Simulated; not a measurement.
`[SnH3][c]1ccccc1` + HCl → `[Cl][SnH3]` + `c1ccccc1`  (ligand exchange at the Sn–C bond)

Isolated molecules relaxed with PBE0-D4/def2-TZVP; ΔE leaves out vibrations. CCSD(T)/CBS is the MP2 limit (def2-TZVPP, def2-QZVPP) plus CCSD(T) − MP2 in def2-TZVPP, frozen cores. This one scheme is used for every species. Functionals use def2-TZVPP. Elements past krypton have def2 core potentials. For Sn outer-core shells are correlated without core-valence functions, which leaves a few kJ/mol of doubt a bond.

```csv
level,ΔE (kJ/mol)
r2SCANh-D4,-119.6
ωB97M-V,-116.3
revPBE,-119.8
CAM-B3LYP,-124.5
HF/def2-SVP,-143.7
CCSD(T)/def2-SVP,-106.5
MP2/def2-QZVPP,-102.0
CCSD/CBS(def2),-114.5
```

Problem. What does CCSD(T)/CBS give? (Estimate.)

Solution. The calculation gave: -109.0 kJ/mol. The listed levels differ from it by -10.6, -7.3, -10.8, -15.5, -34.7, 2.5, 7.0, -5.5 kJ/mol.

Largest T1 diagnostic among the species: 0.012.

Leaving LDA and LC-ωPBE aside and taking each functional with its dispersion term where it has one, the values, not all of them listed here, spread over 17.7 kJ/mol, from B97M-V to revPBE-D4. LDA lies +10.8 kJ/mol from PBE without D4. The D4 term adds +10.5 kJ/mol with B3LYP and +6.2 kJ/mol with PBE0; it sums over pairs of atoms, weighted by their polarisabilities, and B3LYP, whose exchange is more repulsive, gets the larger term.

B3LYP here is the variant with VWN-RPA as its local correlation; programs differ in this.

CCSD(T)/CBS has its own doubt, a few kJ/mol and more with outer-core shells, so smaller differences from it don't rank the levels.

Wall-clock times of runs on species here (2 to 15 atoms): CCSD(T)/def2-QZVPP single point, 0.95 s on 2 threads; MP2/def2-QZVPP single point (3 runs), 4.4 to 39 s each on 2 to 4 threads, plus one NVIDIA H100 GPU for one of the runs. The processor was Arm Neoverse V1 (where recorded). Some hosts and some GPUs were shared, so the times are rough. The program was a development build.
